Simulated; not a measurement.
Reactions of CH₂ClNSi, SMILES `N#C[SiH2]Cl`.

Calculated with an electronic-structure code (gas phase, PBE0-D4/def2-TZVP geometries, no zero-point term in ΔE). CCSD(T)/CBS is the MP2 limit (def2-TZVPP, def2-QZVPP) plus CCSD(T) − MP2 in def2-TZVPP, frozen cores. This one scheme is used for every species, atoms too. DFT in def2-TZVPP. Open shells (•) are unrestricted, without spin–orbit coupling. Spin–orbit coupling would lower the free atoms: a little for C, Cl, Si. For Ge outer-core shells are correlated without core-valence functions, so the limit isn't a true one: a few kJ/mol of doubt a bond, and 10 to 20 or more in all where bonds break to atoms. Scalar relativity is left out up to krypton. Each species was taken in one conformer, which may not be the lowest.

```csv
reaction,CCSD(T)/CBS(def2) (kcal/mol)
`N#C[SiH2]Cl` + `[CH3][Ge]([OH])([F])[Cl]` → `C[SiH2]C#N` + `[OH][Ge]([F])([Cl])[Cl]`,7.8
`N#C[SiH2]Cl` + `[CH3]`• → `N#C[SiH]Cl`• + CH₄,-15.0
`N#C[SiH2]Cl` → C• + Cl• + 2 H• + N• + Si•,545.3
`N#C[SiH2]Cl` + CH₃OH → `CO[SiH2]C#N` + HCl,?
`N#C[SiH2]Cl` + `C#C` → `C#C[SiH2]C#N` + HCl,12.7
`N#C[SiH2]Cl` + `[OH]`• → `N#C[SiH]Cl`• + H₂O,?
`N#C[SiH2]Cl` + `S[SiH2]Cl` → `Cl[SiH2]S[SiH2]Cl` + `C#N`,-8.5
`N#C[SiH2]Cl` + `CO[SiH](O)F` → `CO[SiH](F)O[SiH2]Cl` + `C#N`,-20.8
`N#C[SiH2]Cl` + `[SiH3]`• → `N#C[SiH]Cl`• + SiH₄,0.7
`N#C[SiH2]Cl` → H• + `N#C[SiH]Cl`•,?
```

**Question.** Fill in the missing values. (Estimate.)

**Answer.** The program gave: `N#C[SiH2]Cl` + CH₃OH → `CO[SiH2]C#N` + HCl: -2.3 kcal/mol; `N#C[SiH2]Cl` + `[OH]`• → `N#C[SiH]Cl`• + H₂O: -28.7 kcal/mol; `N#C[SiH2]Cl` → H• + `N#C[SiH]Cl`•: +97.9 kcal/mol.

Largest T1 diagnostic: 0.022, for `N#C[SiH]Cl`•.

Wall times of runs on species here (2 to 13 atoms): PBE0-D4/def2-TZVPP single point (21 runs), 0.2 to 12 s each on 2 to 4 threads, plus one NVIDIA H100 GPU for one of the runs; PBE0-D4/def2-TZVP vibrational analysis (19 runs), 0.8 s to 3.2 min each on 2 to 4 threads, plus one NVIDIA H100 GPU for one of the runs. They ran on various AMD EPYC and Arm Neoverse processors (where recorded). Some hosts and some GPUs were shared, and the program was a development build.
